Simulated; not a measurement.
C₂H₅BOS. Charge 0, multiplicity 1. The bonds changed during the relaxation, so this is another structure than the one it started from.

Cartesian coordinates in Å:
```
O 0.610 1.597 1.106
C 1.171 0.685 0.530
B 0.448 -0.628 -0.018
C -0.769 -0.336 -0.957
S -1.394 -0.629 0.746
H 2.260 0.803 0.323
H 0.985 -1.694 -0.008
H -1.003 0.670 -1.289
H -1.159 -1.108 -1.614
H -1.149 0.641 1.181
```

**Question.** List the harmonic frequencies (cm⁻¹, unscaled) at PBE0-D4/def2-TZVP. (Best estimate.)

**Answer.** Computed: 149, 200, 279, 408, 575, 616, 665, 741, 809, 852, 911, 954, 1028, 1044, 1110, 1181, 1396, 1441, 1747, 2495, 2632, 2868, 3138, 3221.

**Question.** Is this a minimum?

**Answer.** Yes, all 24 modes are real.

**Question.** Give the ideal-gas thermochemistry at 298.15 K and 1 bar (rigid rotor, harmonic oscillator; point group C1, symmetry number 1).

**Answer.** Zero-point energy 182.2 kJ/mol; H(298) − E = 199.6 kJ/mol; entropy 314.5 J/(mol·K), of which translation 164.7, rotation 109.1, vibration 40.8; G(298) − E = 105.8 kJ/mol.

Wall times of runs on this molecule (10 atoms): PBE0-D4/def2-TZVP relaxation, 39 s; PBE0-D4/def2-TZVP vibrational analysis, 2.2 min. They ran on 4 threads of Arm Neoverse V1 (where recorded). Some hosts were shared, so the times are rough. The program was a development build.
